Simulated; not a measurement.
Compare A (`CN(C)[SiH2]S`) with its isomer B (`C[Si](C)(N)S`).

Isolated molecules relaxed with PBE0-D4/def2-TZVP; ΔE leaves out vibrations. CCSD(T)/CBS adds triple-zeta CCSD(T) − MP2 to the extrapolated MP2 energy (def2 sets, frozen cores). Functionals use def2-TZVPP. B3LYP here is the variant with VWN-RPA as its local correlation; programs differ in this. One conformer a species, not always the lowest.

Q: Which isomer does CCSD(T)/CBS put lower? Give the gap. (Best estimate.)

A: The calculation gave: B, by 38.7 kcal/mol.

Q: Give E(B) − E(A) in kcal/mol with r2SCAN-D4, CCSD/def2-TZVPP, PBE0-D4, PBE-D4, CCSD(T)/def2-TZVPP, B3LYP, MP2/def2-TZVPP. (Best estimate.)

A: Computed: r2SCAN-D4 -39.5, CCSD/def2-TZVPP -37.3, PBE0-D4 -38.0, PBE-D4 -37.1, CCSD(T)/def2-TZVPP -37.3, B3LYP -36.5, MP2/def2-TZVPP -38.9. None reverses the order clearly.

Largest T1 diagnostic: 0.011.

From PBE to PBE0 (25 % exact exchange), in def2-TZVPP and without D4, E(B) − E(A) moves by −0.9 kcal/mol. In def2-TZVPP, CCSD(T) changes the Hartree–Fock value by −1.9 kcal/mol (the triples alone add −0.0 kcal/mol) and MP2 changes it by −3.5 kcal/mol.

Wall-clock times of runs on species here (14 atoms): PBE-D4/def2-TZVPP single point (2 runs), 3.2 to 3.6 s each; CCSD(T)/def2-TZVPP single point (2 runs), 14 to 15 min each. They ran on 4 threads of Arm Neoverse V1 or Arm Neoverse V2. The hosts were shared with other jobs. The program was a development build.
